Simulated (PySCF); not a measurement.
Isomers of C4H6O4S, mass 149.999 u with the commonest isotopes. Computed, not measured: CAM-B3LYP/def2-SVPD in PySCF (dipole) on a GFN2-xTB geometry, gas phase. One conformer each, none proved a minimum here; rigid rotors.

Task: Order these by dipole moment, smallest first.
A. `[CH2:1]=[CH:2][O:3][C:4](=[CH2:5])[S:6](=[O:7])(=[O:8])[OH:9]` with C1–C2–O3–C4 20°, C2–O3–C4–C5 -138°, O3–C4–S6–O7 15°, C4–S6–O9–H -109°
B. `[CH3:1][S:2](=[O:3])(=[O:4])[C@@H:5]1[CH2:6][C:7](=[O:8])[O:9]1` with C1–S2–C5–C6 145°
C. `[CH2:1]=[CH:2][C:3](=[O:4])[CH2:5][S:6](=[O:7])(=[O:8])[OH:9]` with C1–C2–C3–O4 170°, C2–C3–C5–S6 -113°, C3–C5–S6–O7 174°, C5–S6–O9–H 55°

Result: A (2.80 D), B (3.46 D), C (5.69 D).

Task: Order these by out-of-plane moment Σ m c² = (Ia + Ib − Ic)/2, smallest first.
A. `[CH3:1][S:2](=[O:3])(=[O:4])[C@@H:5]1[CH2:6][C:7](=[O:8])[O:9]1` with C1–S2–C5–C6 145°
B. `[CH2:1]=[CH:2][O:3][C:4](=[CH2:5])[S:6](=[O:7])(=[O:8])[OH:9]` with C1–C2–O3–C4 20°, C2–O3–C4–C5 -138°, O3–C4–S6–O7 15°, C4–S6–O9–H -109°
C. `[CH2:1]=[CH:2][C:3](=[O:4])[CH2:5][S:6](=[O:7])(=[O:8])[OH:9]` with C1–C2–C3–O4 170°, C2–C3–C5–S6 -113°, C3–C5–S6–O7 174°, C5–S6–O9–H 55°

Result: C (56.94 u·Å²), A (67.33 u·Å²), B (74.14 u·Å²).

Task: Order these by rotational constant B, smallest first.
A. `[CH2:1]=[CH:2][C:3](=[O:4])[CH2:5][S:6](=[O:7])(=[O:8])[OH:9]` with C1–C2–C3–O4 170°, C2–C3–C5–S6 -113°, C3–C5–S6–O7 174°, C5–S6–O9–H 55°
B. `[CH3:1][S:2](=[O:3])(=[O:4])[C@@H:5]1[CH2:6][C:7](=[O:8])[O:9]1` with C1–S2–C5–C6 145°
C. `[CH2:1]=[CH:2][O:3][C:4](=[CH2:5])[S:6](=[O:7])(=[O:8])[OH:9]` with C1–C2–O3–C4 20°, C2–O3–C4–C5 -138°, O3–C4–S6–O7 15°, C4–S6–O9–H -109°

Result: B (1008 MHz), A (1077 MHz), C (1405 MHz).

```
                   SMILES  point group  Ia (u·Å²)  Ib (u·Å²)  Ic (u·Å²)      κ  μa (D)  μb (D)  μc (D)
      C=COC(=C)S(=O)(=O)O           C1     234.33     359.68     445.73  -0.47    0.80    2.35    1.30
      C=CC(=O)CS(=O)(=O)O           C1     188.63     469.15     543.91  -0.83    5.14    0.44    2.40
CS(=O)(=O)[C@@H]1CC(=O)O1           C1     166.71     501.39     533.45  -0.94    0.62    0.99    3.26
```

Run times: 3 timed runs behind this (TDDFT CAM-B3LYP/def2-SVPD; inputs of 15 atoms) took 46 s to 2.2 min of wall time each, on one thread of Arm Neoverse N1 (where recorded). Some hosts were shared with other jobs, which can slow a run.
